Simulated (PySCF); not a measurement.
H8Ge3, charge +1, doublet, at a GFN2-xTB geometry (a state made from the parent by changing its charge; the spin is typed, not shown lowest).

The PySCF input:
```python
from pyscf import gto, scf, dft

mol = gto.Mole()
mol.atom = '''
    Ge    1.785287    0.890571   -0.009609
    Ge    0.205232   -1.065078   -0.098941
    Ge   -1.986377    0.153011    0.106553
    H     3.141429    0.250813   -0.127214
    H     1.459561    1.790255   -1.168404
    H     1.576405    1.582741    1.307814
    H     0.438536   -2.083963    1.006909
    H     0.326116   -1.884307   -1.375543
    H    -2.092507    1.095638   -1.059005
    H    -1.975663    0.888124    1.417213
    H    -3.006428   -0.951417    0.062132
'''
mol.basis = '3-21g'
mol.charge = 1
mol.spin = 1
mol.verbose = 4
mol.build()

mf = dft.UKS(mol)
mf.xc = 'r2scan'
mf.kernel()
```

What does this run give for the Mulliken (on the basis functions themselves) charges in atom order, HOMO energy?


```json
{
 "Mulliken (on the basis functions themselves) charges in atom order": "Ge1 0.41, Ge2 0.14, Ge3 0.41, H4 0.01, H5 0.00, H6 0.00, H7 0.02, H8 0.02, H9 0.00, H10 0.00, H11 0.01",
 "HOMO energy": "-12.52 eV"
}
```

These values belong to the state on which the SCF converged, which isn't shown to be the lowest.
